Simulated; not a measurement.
```yaml
crystal:
  periodic: [false, false, false]
  atoms:
    - {symbol: Cd, position_ang: [-3.162719, -2.719982, 0.128258]}
    - {symbol: Cd, position_ang: [-2.383399, 3.421443, 0.167440]}
    - {symbol: O, position_ang: [2.603937, -1.683746, -0.155252]}
    - {symbol: O, position_ang: [2.942181, 0.982308, -0.140423]}
basis:
  gaussian: {orbitals: STO-3G}
total_charge: 1
magnetization: {spin_polarized: true, initial_magnetization: 1}
hamiltonian: {xc: {name: B2PLYP}}
scf: {lower_state_search: off}
```

```sh
$ dft run in.yaml --threads 4 --pin off --events-out ev --progress --plain --max-ram 3916MiB
```

Shortened log:

```
Functional definition: B2PLYP
835 factors; integrals over basis functions are off by at most 8.8e-5 eV
mean field evaluation 1: about -298482.5225 eV, gradient 1.6e1 eV
mean field evaluation 2: about -298482.5251 eV, gradient 1.6e1 eV
mean field evaluation 4: about -298387.7588 eV, gradient 4.1e1 eV
mean field evaluation 8: about -298483.0271 eV, gradient 9.0e0 eV
mean field evaluation 16: about -298605.0456 eV, gradient 2.6e0 eV
mean field evaluation 32: about -298610.4148 eV, gradient 1.4e-1 eV
mean field -298610.42976150 eV, -10973.7308883160 hartree, gradient 4.0e-6 eV, S^2 2.743516; 0 other end points of the search recorded, 0 dependent functions left out
30 core orbitals not correlated: weight in the atoms' cores, before any rotation towards them, 1.000 or more for the frozen orbitals, at most 0.000 for the correlated occupied ones
reference -298610.42993471 eV, -10973.7308946817 hartree; 26, 25 occupied and 8, 9 virtual orbitals, 835 factors
second order -1.29234402 eV of doubles, -0.00000000 eV of singles
Total energy: -298610.77886760 eV, -10973.7437177287 hartree
Checks for a lower state left out: stability, starts, cluster_reference, orbital_swaps, neighbouring_geometries, increment
```

(1) What is wrong with this run?

Results:

(1) The geometry is stretched to more than twice its size. The calculation finished and met its thresholds. The result belongs to that input, not to the species as meant. The charge 1 doublet is spin-contaminated (final ⟨S²⟩ up to 2.74, 0.75 for a pure state).

Timing: the run behind this (4 atoms in its input) needed 9 s (wall time) on 4 threads of Arm Neoverse V1. The host was shared with other jobs. The program was a development build.
